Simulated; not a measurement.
Reactions of `[CH3][Ge]([CH3])([CH3])[C]#N`.

Calculated with an electronic-structure code (gas phase, PBE0-D4/def2-TZVP geometries, no zero-point term in ΔE). CBS: MP2 limit from def2 TZ/QZ plus the TZ coupled-cluster correction, frozen cores. This one scheme is used for every species, atoms too. Functionals use def2-TZVPP. No spin–orbit coupling; open shells (•) take unrestricted orbitals. Spin–orbit coupling would lower the free atoms: a little for C; clearly for Ge. Bonds to Ge are less sure, by a few kJ/mol each and by 10 to 20 or more in all where they break to atoms, as the def2 sets lack core-valence functions. Scalar relativity is left out up to krypton. Each species was taken in one conformer, which may not be the lowest.

| reaction | CCSD(T)/CBS(def2) (kJ/mol) |
| --- | --- |
| `[CH3][Ge]([CH3])([CH3])[C]#N` + H₂ → `[CH3][GeH]([CH3])[C]#N` + CH₄ | -29 |
| `[CH3][Ge]([CH3])([CH3])[C]#N` + `CC1CO1` → `N#CCC1CO1` + `[CH3][GeH]([CH3])[CH3]` | 62 |
| `[CH3][Ge]([CH3])([CH3])[C]#N` + `[F][AlH][F]` → `N#[C][Al]([F])[F]` + `[CH3][GeH]([CH3])[CH3]` | -9 |
| `[CH3][Ge]([CH3])([CH3])[C]#N` + HCl → `[CH3][Ge]([CH3])([CH3])[Cl]` + `C#N` | -52 |
| `[CH3][Ge]([CH3])([CH3])[C]#N` → 4 C• + Ge• + 9 H• + N• | ? |
| `[CH3][Ge]([CH3])([CH3])[C]#N` + `c1ccncc1` → `Cc1ccccn1` + `[CH3][GeH]([CH3])[C]#N` | 21 |
| `[CH3][Ge]([CH3])([CH3])[C]#N` + H₂ → `[CH3][GeH]([CH3])[CH3]` + `C#N` | 27 |
| `[CH3][Ge]([CH3])([CH3])[C]#N` + `BN[SiH2]C` → `BN(C)[SiH2]C` + `[CH3][GeH]([CH3])[C]#N` | ? |
| `[CH3][Ge]([CH3])([CH3])[C]#N` + `[OH][GeH2][SiH](O)O` → `CO[SiH](O)[GeH2][OH]` + `[CH3][GeH]([CH3])[C]#N` | 93 |
| `[CH3][Ge]([CH3])([CH3])[C]#N` → `[CH3][GeH]([CH3])[C]#N` + `[CH2]` (triplet) | ? |

Fill in the missing values. (Best estimate.)

Computed: `[CH3][Ge]([CH3])([CH3])[C]#N` → 4 C• + Ge• + 9 H• + N•: +5908.4 kJ/mol; `[CH3][Ge]([CH3])([CH3])[C]#N` + `BN[SiH2]C` → `BN(C)[SiH2]C` + `[CH3][GeH]([CH3])[C]#N`: +72.3 kJ/mol; `[CH3][Ge]([CH3])([CH3])[C]#N` → `[CH3][GeH]([CH3])[C]#N` + `[CH2]` (triplet): +474.5 kJ/mol.

Largest T1 diagnostic: 0.014, for `C#N`.

Wall-clock times of runs on species here (2 to 15 atoms): PBE0-D4/def2-TZVPP single point (19 runs), 0.05 to 12 s each on 2 to 4 threads, plus one NVIDIA H100 GPU for 3 of the runs; PBE0-D4/def2-TZVP vibrational analysis (17 runs), 0.15 s to 6 min each on 2 to 4 threads, plus one NVIDIA H100 GPU for 3 of the runs. They ran on various AMD EPYC, Arm Neoverse and Intel Xeon processors (where recorded). Some hosts and some GPUs were shared, and the program was a development build.
